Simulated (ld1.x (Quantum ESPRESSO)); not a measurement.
# A failed generation for Pu (Z = 94)

Input:

```
&input
   title='Pu', zed=94., rel=1, dft='PBE', iswitch=3,
   config='[Rn] 5f6 6d0 7s2 7p0',
   nld=4, rlderiv=2.95, eminld=-6.0, emaxld=5.0, deld=0.02
 /
 &inputp
   pseudotype=1, tm=.true., lloc=1,
   nlcc=.false.,
   file_pseudopw='Pu.pp', file_wfcaegen='ae.wfc', file_wfcncgen='nc.wfc'
 /
4
6S  1  0   2.00   0.00  2.15  2.15  0.0
6D  3  2   0.00   0.00  2.70  2.70  0.0
5F  4  3   6.00   0.00  1.40  1.40  0.0
6P  2  1   6.00   0.00  1.95  1.95  0.0
 &test
   configts(1)='5f6 6s2 6p6 6d0 7s2 7p0'
 /
```

```bash
ld1.x < Pu.in > Pu.out
```

End of the output:

```
     Etot =  -59142.105551 Ry,  -29571.052776 Ha, -804669.338780 eV
     Etotps =   -19.731301 Ry,      -9.865651 Ha,    -268.458029 eV

     Ekin =      72.935998 Ry,      36.467999 Ha,     992.344801 eV
     Encl =    -104.699226 Ry,     -52.349613 Ha,   -1424.505545 eV
     Ehrt =      21.316257 Ry,      10.658129 Ha,     290.022455 eV
     Ecxc =      -5.606256 Ry,      -2.803128 Ha,     -76.276996 eV
     Epseu=      -3.678074 Ry,      -1.839037 Ha,     -50.042743 eV

     ---------------------- End of pseudopotential test ----------------------
```

Q: Why did it fail, and what change makes it run?

A: A run that differs only in the following succeeds: reference 5f6 6s2 6p6 6d0 7s0 7p0. Other answers can fit too; this one was computed.

Of two timed runs behind this (1 unconverged or failed), the shorter lasted 2.1 s of wall time and the longer 3.9 s, on one thread (processor not recorded). Quantum ESPRESSO was version 7.5.
